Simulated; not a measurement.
## Nudged elastic band run: H8O5PTa

Input:

```yaml
crystal:
  periodic: [false, false, false]
  atoms:
    - { symbol: Ta, position_ang: [-0.213567, -0.877388, -0.424233] }
    - { symbol: O, position_ang: [1.163891, -2.101811, -0.953688] }
    - { symbol: H, position_ang: [1.780271, -2.508556, -0.364744] }
    - { symbol: O, position_ang: [0.413517, -1.030793, 1.404639] }
    - { symbol: H, position_ang: [0.706454, -0.719563, 2.240383] }
    - { symbol: O, position_ang: [-0.81683, -0.667404, -2.19456] }
    - { symbol: H, position_ang: [-1.099972, -0.382192, -3.042209] }
    - { symbol: O, position_ang: [0.141029, 1.005207, -0.318043] }
    - { symbol: H, position_ang: [0.493231, 1.473514, 0.425249] }
    - { symbol: O, position_ang: [-1.907496, -1.581834, 0.139551] }
    - { symbol: H, position_ang: [-2.108464, -1.860858, 1.019128] }
    - { symbol: P, position_ang: [1.520441, 3.327662, 2.364132] }
    - { symbol: H, position_ang: [1.737781, 3.32978, 3.758183] }
    - { symbol: H, position_ang: [0.767401, 4.51948, 2.328976] }
    - { symbol: H, position_ang: [2.755312, 3.913958, 2.017234] }
basis:
  gaussian: { orbitals: def2-SVP }
hamiltonian:
  xc: hf
neb:
  order_check: false
  images: 9
  f_tol: 0.05
  max_iterations: 60
  final_atoms:
    - { symbol: Ta, position_ang: [-0.29812407, 0.19466245, 0.50651055] }
    - { symbol: O, position_ang: [1.99957606, -0.33536333, 0.19510547] }
    - { symbol: H, position_ang: [2.13420883, -1.27355261, 0.25388645] }
    - { symbol: O, position_ang: [0.0402929, -0.18469118, 2.34849443] }
    - { symbol: H, position_ang: [0.33199724, 0.06572361, 3.20598724] }
    - { symbol: O, position_ang: [-0.32068408, 0.85007888, -1.2783816] }
    - { symbol: H, position_ang: [-0.13546753, 1.52156338, -1.90955415] }
    - { symbol: O, position_ang: [-2.13147233, 0.55636141, 0.79089253] }
    - { symbol: H, position_ang: [-2.67177176, 0.47601079, 1.56086137] }
    - { symbol: O, position_ang: [-0.20678083, -1.67230457, -0.04847574] }
    - { symbol: H, position_ang: [-0.45027756, -1.99576416, -0.90272423] }
    - { symbol: P, position_ang: [0.82759191, 2.5515302, 1.0909337] }
    - { symbol: H, position_ang: [1.88228354, 2.17646449, 1.96066311] }
    - { symbol: H, position_ang: [1.64712218, 2.78723449, -0.03732931] }
    - { symbol: H, position_ang: [2.68450449, 0.12124815, 0.66312818] }
  initial_path:
    images:
      - { positions_ang: [[-0.213567, -0.877388, -0.424233], [1.163891, -2.101811, -0.953688], [1.780271, -2.508556, -0.364744], [0.413517, -1.030793, 1.404639], [0.706454, -0.719563, 2.240383], [-0.81683, -0.667404, -2.19456], [-1.099972, -0.382192, -3.042209], [0.141029, 1.005207, -0.318043], [0.493231, 1.473514, 0.425249], [-1.907496, -1.581834, 0.139551], [-2.108464, -1.860858, 1.019128], [1.520441, 3.327662, 2.364132], [1.737781, 3.32978, 3.758183], [0.767401, 4.51948, 2.328976], [2.755312, 3.913958, 2.017234]] }
      - { positions_ang: [[-0.18358822, -0.69523153, -0.33493255], [1.3901524, -1.69403798, -0.80013585], [1.95943479, -2.1333855, -0.18062207], [0.35304091, -0.83123666, 1.53043023], [0.53456792, -0.76562742, 2.26527286], [-0.70116055, -0.51396319, -2.15345933], [-1.06593052, -0.42022619, -2.89171147], [-0.08579182, 1.16843732, -0.22201895], [0.11751953, 1.56401247, 0.55756593], [-1.75495394, -1.59995862, 0.12362309], [-2.03109094, -1.82626104, 0.99307868], [1.42600838, 3.09181721, 2.19526607], [1.69927429, 2.99318907, 3.55690543], [1.03613703, 4.16363403, 2.0206484], [2.63937974, 3.33804003, 1.74008753]] }
      - { positions_ang: [[-0.15360944, -0.51307505, -0.2456321], [1.61641379, -1.28626496, -0.6465837], [2.13859859, -1.75821501, 0.00349986], [0.29256483, -0.63168033, 1.65622146], [0.36268184, -0.81169185, 2.29016272], [-0.58549111, -0.36052238, -2.11235866], [-1.03188903, -0.45826037, -2.74121394], [-0.31261264, 1.33166764, -0.1259949], [-0.25819195, 1.65451093, 0.68988287], [-1.60241187, -1.61808323, 0.10769517], [-1.95371788, -1.79166408, 0.96702936], [1.33157576, 2.85597242, 2.02640015], [1.66076757, 2.65659814, 3.35562786], [1.30487305, 3.80778806, 1.71232079], [2.52344748, 2.76212206, 1.46294106]] }
      - { positions_ang: [[-0.12363066, -0.33091858, -0.15633165], [1.84267519, -0.87849194, -0.49303155], [2.31776238, -1.38304451, 0.18762178], [0.23208874, -0.43212399, 1.78201269], [0.19079576, -0.85775627, 2.31505258], [-0.46982166, -0.20708157, -2.07125799], [-0.99784755, -0.49629456, -2.59071641], [-0.53943346, 1.49489796, -0.02997085], [-0.63390342, 1.7450094, 0.8221998], [-1.44986981, -1.63620785, 0.09176726], [-1.87634482, -1.75706712, 0.94098004], [1.23714314, 2.62012764, 1.85753422], [1.62226086, 2.32000721, 3.15435029], [1.57360908, 3.45194209, 1.40399319], [2.40751522, 2.18620408, 1.18579459]] }
      - { positions_ang: [[-0.09365188, -0.14876211, -0.0670312], [2.06893659, -0.47071892, -0.3394794], [2.49692617, -1.00787402, 0.37174371], [0.17161266, -0.23256766, 1.90780392], [0.01890968, -0.90382069, 2.33994244], [-0.35415221, -0.05364076, -2.03015732], [-0.96380607, -0.53432875, -2.44021888], [-0.76625428, 1.65812828, 0.0660532], [-1.00961489, 1.83550786, 0.95451673], [-1.29732774, -1.65433246, 0.07583934], [-1.79897176, -1.72247016, 0.91493072], [1.14271051, 2.38428285, 1.6886683], [1.58375415, 1.98341629, 2.95307272], [1.8423451, 3.09609612, 1.09566559], [2.29158296, 1.61028611, 0.90864812]] }
      - { positions_ang: [[-0.06367309, 0.03339436, 0.02226925], [2.29519799, -0.0629459, -0.18592725], [2.67608997, -0.63270352, 0.55586564], [0.11113657, -0.03301132, 2.03359515], [-0.1529764, -0.94988511, 2.3648323], [-0.23848276, 0.09980005, -1.98905665], [-0.92976459, -0.57236293, -2.28972135], [-0.9930751, 1.8213586, 0.16207725], [-1.38532636, 1.92600633, 1.08683366], [-1.14478568, -1.67245708, 0.05991143], [-1.7215987, -1.6878732, 0.8888814], [1.04827789, 2.14843806, 1.51980237], [1.54524744, 1.64682536, 2.75179515], [2.11108113, 2.74025015, 0.78733799], [2.1756507, 1.03436814, 0.63150165]] }
      - { positions_ang: [[-0.11056329, 0.06564798, 0.11911751], [2.2360736, -0.11742939, -0.10972071], [2.56771374, -0.76087334, 0.4954698], [0.09696784, -0.0633473, 2.096575], [-0.05598167, -0.74676337, 2.53306329], [-0.25492303, 0.24985582, -1.84692164], [-0.77090517, -0.15357767, -2.21368791], [-1.22075455, 1.56835917, 0.28784031], [-1.64261544, 1.63600722, 1.1816392], [-0.95718471, -1.67242657, 0.038234], [-1.46733447, -1.74945139, 0.53056028], [1.0041407, 2.22905649, 1.43402864], [1.61265466, 1.75275318, 2.59356874], [2.01828934, 2.74964702, 0.62240453], [2.27742146, 0.85174414, 0.63782696]] }
      - { positions_ang: [[-0.15745349, 0.0979016, 0.21596577], [2.17694921, -0.17191287, -0.03351416], [2.45933751, -0.88904315, 0.43507396], [0.0827991, -0.09368327, 2.15955486], [0.04101306, -0.54364162, 2.70129428], [-0.27136329, 0.39991159, -1.70478663], [-0.61204576, 0.26520759, -2.13765447], [-1.44843399, 1.31535973, 0.41360336], [-1.89990452, 1.34600811, 1.27644474], [-0.76958374, -1.67239607, 0.01655656], [-1.21307024, -1.81102958, 0.17223915], [0.9600035, 2.30967492, 1.34825491], [1.68006188, 1.85868101, 2.43534234], [1.92549755, 2.75904389, 0.45747107], [2.37919221, 0.66912014, 0.64415226]] }
      - { positions_ang: [[-0.20434368, 0.13015522, 0.31281403], [2.11782483, -0.22639636, 0.04269238], [2.35096129, -1.01721297, 0.37467813], [0.06863037, -0.12401924, 2.22253472], [0.13800779, -0.34051988, 2.86952526], [-0.28780355, 0.54996735, -1.56265162], [-0.45318635, 0.68399286, -2.06162103], [-1.67611344, 1.06236029, 0.53936642], [-2.1571936, 1.05600901, 1.37125028], [-0.58198277, -1.67236557, -0.00512087], [-0.95880601, -1.87260777, -0.18608197], [0.91586631, 2.39029334, 1.26248117], [1.7474691, 1.96460884, 2.27711593], [1.83270576, 2.76844076, 0.29253761], [2.48096297, 0.48649614, 0.65047757]] }
      - { positions_ang: [[-0.25123388, 0.16240883, 0.40966229], [2.05870044, -0.28087984, 0.11889893], [2.24258506, -1.14538279, 0.31428229], [0.05446164, -0.15435521, 2.28551457], [0.23500251, -0.13739813, 3.03775625], [-0.30424381, 0.70002312, -1.42051661], [-0.29432694, 1.10277812, -1.98558759], [-1.90379288, 0.80936085, 0.66512947], [-2.41448268, 0.7660099, 1.46605582], [-0.3943818, -1.67233507, -0.02679831], [-0.70454178, -1.93418597, -0.5444031], [0.87172911, 2.47091177, 1.17670744], [1.81487632, 2.07053666, 2.11888952], [1.73991397, 2.77783762, 0.12760415], [2.58273373, 0.30387214, 0.65680287]] }
      - { positions_ang: [[-0.29812407, 0.19466245, 0.50651055], [1.99957606, -0.33536333, 0.19510547], [2.13420883, -1.27355261, 0.25388645], [0.0402929, -0.18469118, 2.34849443], [0.33199724, 0.06572361, 3.20598724], [-0.32068408, 0.85007888, -1.2783816], [-0.13546753, 1.52156338, -1.90955415], [-2.13147233, 0.55636141, 0.79089253], [-2.67177176, 0.47601079, 1.56086137], [-0.20678083, -1.67230457, -0.04847574], [-0.45027756, -1.99576416, -0.90272423], [0.82759191, 2.5515302, 1.0909337], [1.88228354, 2.17646449, 1.96066311], [1.64712218, 2.78723449, -0.03732931], [2.68450449, 0.12124815, 0.66312818]] }
```

Run as:

```bash
$ dft run input.yaml --threads 4 --pin off --max-ram 5120MiB --backend cpu --events-out ev --progress --plain --runs-dir out
```

Output, in part (warnings, iteration lines):

```
NEB end point (image 0): max|allowed force component| = 2.084e-2 eV/Å (the criterion of neb.relax_end_points is 1.000e-2)
NEB end point (image 10): max|allowed force component| = 1.430e-2 eV/Å (the criterion of neb.relax_end_points is 1.000e-2)
NEB iter   1: max|band force component| = 1.905e2 eV/Å  barrier→ = 50.1724 eV  barrier← = 49.3752 eV  Δτ_max = 0.2000 Å  (465 SCF iters)
NEB iter   2: max|band force component| = 1.467e1 eV/Å  barrier→ = 5.6396 eV  barrier← = 4.8424 eV  Δτ_max = 0.2000 Å  (381 SCF iters)
NEB iter   3: max|band force component| = 9.807e0 eV/Å  barrier→ = 2.8708 eV  barrier← = 2.0736 eV  Δτ_max = 0.1999 Å  (385 SCF iters)
NEB iter   4: max|band force component| = 7.055e0 eV/Å  barrier→ = 2.2619 eV  barrier← = 1.4647 eV  Δτ_max = 0.2000 Å  (367 SCF iters)
NEB iter   5: max|band force component| = 3.075e0 eV/Å  barrier→ = 2.1675 eV  barrier← = 1.3703 eV  Δτ_max = 0.2000 Å  (374 SCF iters)
NEB iter   6: max|band force component| = 1.061e1 eV/Å  barrier→ = 4.8433 eV  barrier← = 4.0461 eV  Δτ_max = 0.1024 Å  (364 SCF iters)
NEB iter   7: max|band force component| = 2.770e0 eV/Å  barrier→ = 1.9317 eV  barrier← = 1.1345 eV  Δτ_max = 0.1968 Å  (358 SCF iters)
NEB iter   8: max|band force component| = 2.564e0 eV/Å  barrier→ = 1.8414 eV  barrier← = 1.0442 eV  Δτ_max = 0.1994 Å  (362 SCF iters)
NEB iter   9: max|band force component| = 7.672e-1 eV/Å  barrier→ = 1.8777 eV  barrier← = 1.0805 eV  Δτ_max = 0.2000 Å  (352 SCF iters)
NEB iter  10: max|band force component| = 4.399e0 eV/Å  barrier→ = 1.9717 eV  barrier← = 1.1745 eV  Δτ_max = 0.1015 Å  (355 SCF iters)
NEB iter  11: max|band force component| = 1.075e0 eV/Å  barrier→ = 1.7665 eV  barrier← = 0.9693 eV  Δτ_max = 0.2000 Å  (361 SCF iters)
NEB iter  12: max|band force component| = 1.800e0 eV/Å  barrier→ = 1.7149 eV  barrier← = 0.9177 eV  Δτ_max = 0.1021 Å  (366 SCF iters)
NEB iter  13: max|band force component| = 2.348e0 eV/Å  barrier→ = 1.6347 eV  barrier← = 0.8375 eV  Δτ_max = 0.0517 Å  (358 SCF iters)
NEB iter  14: max|band force component| = 1.295e0 eV/Å  barrier→ = 1.5878 eV  barrier← = 0.7906 eV  Δτ_max = 0.0508 Å  (357 SCF iters)
NEB iter  15: max|band force component| = 3.729e-1 eV/Å  barrier→ = 1.5533 eV  barrier← = 0.7561 eV  CI = image 6  Δτ_max = 0.1019 Å  (357 SCF iters)
NEB iter  16: max|band force component| = 9.197e-1 eV/Å  barrier→ = 1.5017 eV  barrier← = 0.7045 eV  CI = image 6  Δτ_max = 0.0503 Å  (358 SCF iters)
NEB iter  17: max|band force component| = 8.713e-1 eV/Å  barrier→ = 1.4727 eV  barrier← = 0.6755 eV  CI = image 6  Δτ_max = 0.1008 Å  (358 SCF iters)
NEB iter  18: max|band force component| = 6.964e-1 eV/Å  barrier→ = 1.4213 eV  barrier← = 0.6241 eV  CI = image 6  Δτ_max = 0.1015 Å  (353 SCF iters)
NEB iter  19: max|band force component| = 1.356e0 eV/Å  barrier→ = 1.3756 eV  barrier← = 0.5784 eV  CI = image 6  Δτ_max = 0.0503 Å  (354 SCF iters)
NEB iter  20: max|band force component| = 5.874e-1 eV/Å  barrier→ = 1.3849 eV  barrier← = 0.5877 eV  CI = image 6  Δτ_max = 0.1018 Å  (362 SCF iters)
NEB iter  21: max|band force component| = 5.828e-1 eV/Å  barrier→ = 1.3418 eV  barrier← = 0.5446 eV  CI = image 6  Δτ_max = 0.1009 Å  (354 SCF iters)
NEB iter  22: max|band force component| = 9.541e-1 eV/Å  barrier→ = 1.3764 eV  barrier← = 0.5792 eV  CI = image 6  Δτ_max = 0.0503 Å  (356 SCF iters)
NEB iter  23: max|band force component| = 8.517e-1 eV/Å  barrier→ = 1.3487 eV  barrier← = 0.5515 eV  CI = image 6  Δτ_max = 0.1008 Å  (362 SCF iters)
NEB iter  24: max|band force component| = 9.594e-1 eV/Å  barrier→ = 1.3438 eV  barrier← = 0.5466 eV  CI = image 6  Δτ_max = 0.2000 Å  (355 SCF iters)
NEB iter  25: max|band force component| = 3.651e-1 eV/Å  barrier→ = 1.2809 eV  barrier← = 0.4837 eV  CI = image 6  Δτ_max = 0.2000 Å  (352 SCF iters)
NEB iter  26: max|band force component| = 7.423e-1 eV/Å  barrier→ = 1.2922 eV  barrier← = 0.4950 eV  CI = image 5  Δτ_max = 0.1000 Å  (351 SCF iters)
NEB iter  27: max|band force component| = 6.074e-1 eV/Å  barrier→ = 1.3063 eV  barrier← = 0.5091 eV  CI = image 5  Δτ_max = 0.1996 Å  (356 SCF iters)
NEB iter  28: max|band force component| = 1.183e0 eV/Å  barrier→ = 1.4016 eV  barrier← = 0.6045 eV  CI = image 6  Δτ_max = 0.1001 Å  (361 SCF iters)
NEB iter  29: max|band force component| = 1.644e0 eV/Å  barrier→ = 1.4454 eV  barrier← = 0.6482 eV  CI = image 6  Δτ_max = 0.2000 Å  (362 SCF iters)
NEB iter  30: max|band force component| = 1.901e0 eV/Å  barrier→ = 1.5040 eV  barrier← = 0.7068 eV  CI = image 6  Δτ_max = 0.2000 Å  (359 SCF iters)
NEB iter  31: max|band force component| = 1.802e0 eV/Å  barrier→ = 1.5540 eV  barrier← = 0.7568 eV  CI = image 6  Δτ_max = 0.1986 Å  (365 SCF iters)
NEB iter  32: max|band force component| = 1.516e0 eV/Å  barrier→ = 1.5678 eV  barrier← = 0.7706 eV  CI = image 6  Δτ_max = 0.2000 Å  (351 SCF iters)
NEB iter  33: max|band force component| = 1.592e0 eV/Å  barrier→ = 1.5437 eV  barrier← = 0.7465 eV  CI = image 6  Δτ_max = 0.2000 Å  (364 SCF iters)
NEB iter  34: max|band force component| = 8.800e-1 eV/Å  barrier→ = 1.4205 eV  barrier← = 0.6233 eV  CI = image 6  Δτ_max = 0.1993 Å  (365 SCF iters)
NEB iter  35: max|band force component| = 1.399e0 eV/Å  barrier→ = 1.3951 eV  barrier← = 0.5979 eV  CI = image 6  Δτ_max = 0.1008 Å  (365 SCF iters)
NEB iter  36: max|band force component| = 1.317e0 eV/Å  barrier→ = 1.3401 eV  barrier← = 0.5429 eV  CI = image 6  Δτ_max = 0.2000 Å  (355 SCF iters)
NEB iter  37: max|band force component| = 8.510e-1 eV/Å  barrier→ = 1.3740 eV  barrier← = 0.5768 eV  CI = image 7  Δτ_max = 0.2000 Å  (360 SCF iters)
NEB iter  38: max|band force component| = 4.779e-1 eV/Å  barrier→ = 1.2354 eV  barrier← = 0.4382 eV  CI = image 7  Δτ_max = 0.2000 Å  (373 SCF iters)
NEB iter  39: max|band force component| = 4.429e-1 eV/Å  barrier→ = 1.2648 eV  barrier← = 0.4676 eV  CI = image 7  Δτ_max = 0.2000 Å  (365 SCF iters)
NEB iter  40: max|band force component| = 5.691e-1 eV/Å  barrier→ = 1.2454 eV  barrier← = 0.4482 eV  CI = image 7  Δτ_max = 0.1019 Å  (369 SCF iters)
NEB iter  41: max|band force component| = 2.876e-1 eV/Å  barrier→ = 1.2322 eV  barrier← = 0.4350 eV  CI = image 7  Δτ_max = 0.2000 Å  (356 SCF iters)
NEB iter  42: max|band force component| = 8.420e-1 eV/Å  barrier→ = 1.2219 eV  barrier← = 0.4247 eV  CI = image 7  Δτ_max = 0.1032 Å  (366 SCF iters)
NEB iter  43: max|band force component| = 4.471e-1 eV/Å  barrier→ = 1.2123 eV  barrier← = 0.4151 eV  CI = image 7  Δτ_max = 0.1001 Å  (356 SCF iters)
NEB iter  44: max|band force component| = 3.494e-1 eV/Å  barrier→ = 1.2073 eV  barrier← = 0.4101 eV  CI = image 7  Δτ_max = 0.0504 Å  (357 SCF iters)
NEB iter  45: max|band force component| = 1.947e-1 eV/Å  barrier→ = 1.2051 eV  barrier← = 0.4079 eV  CI = image 7  Δτ_max = 0.0507 Å  (362 SCF iters)
NEB iter  46: max|band force component| = 3.451e-1 eV/Å  barrier→ = 1.2037 eV  barrier← = 0.4065 eV  CI = image 7  Δτ_max = 0.0254 Å  (357 SCF iters)
NEB iter  47: max|band force component| = 1.549e-1 eV/Å  barrier→ = 1.2032 eV  barrier← = 0.4060 eV  CI = image 7  Δτ_max = 0.0502 Å  (366 SCF iters)
NEB iter  48: max|band force component| = 1.969e-1 eV/Å  barrier→ = 1.2014 eV  barrier← = 0.4042 eV  CI = image 7  Δτ_max = 0.0502 Å  (364 SCF iters)
NEB iter  49: max|band force component| = 1.702e-1 eV/Å  barrier→ = 1.1989 eV  barrier← = 0.4017 eV  CI = image 7  Δτ_max = 0.0503 Å  (363 SCF iters)
NEB iter  50: max|band force component| = 2.178e-1 eV/Å  barrier→ = 1.1976 eV  barrier← = 0.4004 eV  CI = image 7  Δτ_max = 0.0252 Å  (358 SCF iters)
NEB iter  51: max|band force component| = 1.700e-1 eV/Å  barrier→ = 1.1959 eV  barrier← = 0.3987 eV  CI = image 7  Δτ_max = 0.0252 Å  (367 SCF iters)
NEB iter  52: max|band force component| = 1.805e-1 eV/Å  barrier→ = 1.1925 eV  barrier← = 0.3953 eV  CI = image 7  Δτ_max = 0.0502 Å  (365 SCF iters)
NEB iter  53: max|band force component| = 1.531e-1 eV/Å  barrier→ = 1.1837 eV  barrier← = 0.3865 eV  CI = image 7  Δτ_max = 0.0501 Å  (361 SCF iters)
NEB iter  54: max|band force component| = 1.660e-1 eV/Å  barrier→ = 1.1794 eV  barrier← = 0.3822 eV  CI = image 7  Δτ_max = 0.0999 Å  (365 SCF iters)
NEB iter  55: max|band force component| = 1.740e-1 eV/Å  barrier→ = 1.1751 eV  barrier← = 0.3779 eV  CI = image 7  Δτ_max = 0.1001 Å  (355 SCF iters)
NEB iter  56: max|band force component| = 1.693e-1 eV/Å  barrier→ = 1.1836 eV  barrier← = 0.3864 eV  CI = image 7  Δτ_max = 0.1008 Å  (352 SCF iters)
NEB iter  57: max|band force component| = 3.624e-1 eV/Å  barrier→ = 1.1636 eV  barrier← = 0.3664 eV  CI = image 7  Δτ_max = 0.0505 Å  (354 SCF iters)
NEB iter  58: max|band force component| = 1.741e-1 eV/Å  barrier→ = 1.1768 eV  barrier← = 0.3796 eV  CI = image 7  Δτ_max = 0.1025 Å  (354 SCF iters)
NEB iter  59: max|band force component| = 5.694e-1 eV/Å  barrier→ = 1.1910 eV  barrier← = 0.3938 eV  CI = image 7  Δτ_max = 0.0504 Å  (352 SCF iters)
NEB iter  60: max|band force component| = 3.642e-1 eV/Å  barrier→ = 1.1810 eV  barrier← = 0.3838 eV  CI = image 7  Δτ_max = 0.0502 Å  (362 SCF iters)
Error: NEB band did not converge after 60 iterations: max|band force component| = 3.64e-1 eV/Å (threshold 5.0e-2); raise `neb.max_iterations` in a new run, which can start from the last band evaluated (`neb.initial_path`, with `crystal.atoms` and `neb.final_atoms` set to its first and last images), …
```

The run ended unconverged. The band didn't meet its force threshold, so its energies are provisional: the largest band force was still 0.36 eV/Å, and over the last iterations the top moved between 1.18 and 1.19 eV. Neighbouring images lie up to 2.4 Å apart, so the band is torn or far too coarse. The orbitals stay closed-shell, which can raise the energy where a bond breaks towards radicals; this wasn't checked here.

Final band (atoms are numbered from 1 in the order of the input):

```json
{"image": "0", "path coordinate (Å)": "0.00", "energy (kcal/mol)": "0.0", "P12–H15 (Å)": "1.41", "Ta1–P12 (Å)": "5.34", "O2–H15 (Å)": "6.90"}
{"image": "1", "path coordinate (Å)": "2.34", "energy (kcal/mol)": "0.3", "P12–H15 (Å)": "1.41", "Ta1–P12 (Å)": "5.10", "O2–H15 (Å)": "5.23"}
{"image": "2", "path coordinate (Å)": "4.69", "energy (kcal/mol)": "1.2", "P12–H15 (Å)": "1.41", "Ta1–P12 (Å)": "4.57", "O2–H15 (Å)": "3.73"}
{"image": "3", "path coordinate (Å)": "7.03", "energy (kcal/mol)": "3.1", "P12–H15 (Å)": "1.41", "Ta1–P12 (Å)": "4.24", "O2–H15 (Å)": "4.51"}
{"image": "4", "path coordinate (Å)": "9.39", "energy (kcal/mol)": "5.4", "P12–H15 (Å)": "1.41", "Ta1–P12 (Å)": "3.83", "O2–H15 (Å)": "4.14"}
{"image": "5", "path coordinate (Å)": "11.73", "energy (kcal/mol)": "12.5", "P12–H15 (Å)": "1.41", "Ta1–P12 (Å)": "3.05", "O2–H15 (Å)": "2.46"}
{"image": "6", "path coordinate (Å)": "14.08", "energy (kcal/mol)": "25.5", "P12–H15 (Å)": "3.00", "Ta1–P12 (Å)": "2.64", "O2–H15 (Å)": "0.94"}
{"image": "7", "path coordinate (Å)": "16.42", "energy (kcal/mol)": "27.2", "P12–H15 (Å)": "4.10", "Ta1–P12 (Å)": "2.63", "O2–H15 (Å)": "0.95"}
{"image": "8", "path coordinate (Å)": "18.55", "energy (kcal/mol)": "25.6", "P12–H15 (Å)": "3.73", "Ta1–P12 (Å)": "2.70", "O2–H15 (Å)": "0.95"}
{"image": "9", "path coordinate (Å)": "20.67", "energy (kcal/mol)": "22.7", "P12–H15 (Å)": "3.01", "Ta1–P12 (Å)": "2.67", "O2–H15 (Å)": "0.95"}
{"image": "10", "path coordinate (Å)": "22.79", "energy (kcal/mol)": "18.4", "P12–H15 (Å)": "3.09", "Ta1–P12 (Å)": "2.68", "O2–H15 (Å)": "0.95"}
```

Time of the run: 20 min on 4 threads of Arm Neoverse V2 (shared host), peak memory 0.5 GiB.
